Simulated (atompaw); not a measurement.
# How hard is this tin PAW (atompaw) potential?

- Element: Sn (Z = 50)
- Generator: atompaw 4.2.0.5
- Type: PAW
- Functional: PBE
- Relativity: scalar-relativistic
- Frozen core: [Kr] 4d10
- Valence charge: 4
- Reference configuration: 5s2 5p2
- Partial waves: 5s (bound): rc 2.10 bohr; 5s channel at 1.65 Ry: rc 2.10 bohr; 5p (bound): rc 2.10 bohr; 5p channel at 0.6 Ry: rc 2.10 bohr; 5d channel at -0.15 Ry: rc 1.70 bohr
- Local potential: troulliermartins scheme with l = 3 at 0 Ry, radius 1.55 bohr
- Core correction: smooth core density matched at 2.00 bohr
- Augmentation charge: gaussian compensation charge, radius 1.85 bohr; PAW radius 2.10 bohr; waves and projectors: custom polynom gramschmidtortho

The pseudo-atom Hamiltonian at the reference potential is diagonalised in spherical Bessel functions j_l(qr) that vanish at 20 bohr, with q² up to the cutoff. All-electron valence levels (Ry): 5s -0.7754, 5p -0.2715.

Task: How do the lowest levels (Ry) of each channel move with the cutoff, and are there ghosts?

Result:

```tsv
cutoff (Ry)	s #1	s #2	s #3	p #1	p #2	d #1	f #1	f #2	Σ f·Δε (mRy)
8	-0.8050	-0.0359	0.0709	-0.2805	0.0215	-0.1295	0.1045	0.2236	77.2
10	-5.2591	-0.7658	-0.0326	-0.2811	0.0214	-0.1296	0.1045	0.2236	38.4
12	-20.8478	-0.7746	-0.0331	-0.3054	0.0117	-0.1297	0.1045	0.2236	69.2
18	-55.9699	-0.7751	-0.0332	-5.5538	-0.2714	-0.1300	0.1045	0.2236	0.9
21	-59.2183	-0.7752	-0.0332	-6.5409	-0.2714	-0.1304	0.1045	0.2236	0.7
25	-60.0423	-0.7753	-0.0332	-7.3175	-0.2714	-0.1458	0.1045	0.2235	0.3
400	-64.9180	-0.7754	-0.0332	-8.2183	-0.2715	-3.4024	0.1045	0.2235	0.0
```

Result: ghost states, extra bound levels that the all-electron valence spectrum of the same l lacks: s at -883.3 eV, p at -111.8 eV, d at -46.3 eV, d at -1.76 eV (a true bound ghost makes a file unfit for plane-wave use); 10 mRy is reached at 15 Ry and 1 mRy at 18 Ry.

Timing: the atompaw run behind this took 3 s of wall time on one thread (processor not recorded).
